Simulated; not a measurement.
Mean bond length (Å) of eight silicon and germanium compounds: PBE-D3(BJ) beside r2SCAN-D4, computed with an electronic-structure code for isolated molecules in the bases named; differences from unrounded values. The eight are the first of their class met in an unordered collection, after screening for sound electronic states; none was chosen by its value. Each level has its own optimised geometry.

```json
[
 {"molecule": "dichloro(silylmethyl)silane (CH₆Cl₂Si₂), SMILES [SiH3]C[SiH](Cl)Cl", "basis": "def2-SVP", "r2SCAN-D4": "1.606"},
 {"molecule": "3-chloro-1H-silole (C₄H₅ClSi), SMILES ClC1=C[SiH2]C=C1", "basis": "def2-SVP", "r2SCAN-D4": "1.450"},
 {"molecule": "CH₇NSi₃, SMILES [SiH3][Si@H]1N=C[SiH2]1", "basis": "def2-SVP", "r2SCAN-D4": "1.652"},
 {"molecule": "C2H7NOSi2, SMILES CC1=N[SiH2]O[SiH2]1", "basis": "def2-SVP", "r2SCAN-D4": "1.471"},
 {"molecule": "C₄H₁₁FSi, SMILES [C@@H]([SiH3])(F)CCC", "basis": "def2-SVP", "r2SCAN-D4": "1.325"},
 {"molecule": "GeH2ClBr, SMILES [Cl][GeH2][Br]", "basis": "def2-SVP", "r2SCAN-D4": "1.878"},
 {"molecule": "C₂H₉ClSi₃, SMILES Cl[Si@@H]1[Si@H](C)C[SiH2]1", "basis": "def2-SVP", "r2SCAN-D4": "1.602"},
 {"molecule": "FGeH7Si2, SMILES F[SiH2][SiH2][GeH3]", "basis": "def2-SVP", "r2SCAN-D4": "1.695"}
]
```

Q: Estimate the PBE-D3(BJ) values and say how PBE-D3(BJ) differs from r2SCAN-D4 over the set. (An estimate is asked for; the answer gives what the named calculation found.)

A: 
```
molecule                                                            PBE-D3(BJ)  difference
------------------------------------------------------------------  ----------  ----------
dichloro(silylmethyl)silane (CH₆Cl₂Si₂), SMILES [SiH3]C[SiH](Cl)Cl       1.616       0.010
3-chloro-1H-silole (C₄H₅ClSi), SMILES ClC1=C[SiH2]C=C1                   1.457       0.007
CH₇NSi₃, SMILES [SiH3][Si@H]1N=C[SiH2]1                                  1.662       0.010
C2H7NOSi2, SMILES CC1=N[SiH2]O[SiH2]1                                    1.481       0.010
C₄H₁₁FSi, SMILES [C@@H]([SiH3])(F)CCC                                    1.333       0.008
GeH2ClBr, SMILES [Cl][GeH2][Br]                                          1.895       0.016
C₂H₉ClSi₃, SMILES Cl[Si@@H]1[Si@H](C)C[SiH2]1                            1.610       0.008
FGeH7Si2, SMILES F[SiH2][SiH2][GeH3]                                     1.707       0.012
```
PBE-D3(BJ) lies below r2SCAN-D4 in 0 and above it in 8 of the eight; the mean signed difference is 0.010 and the largest 0.016 Å.
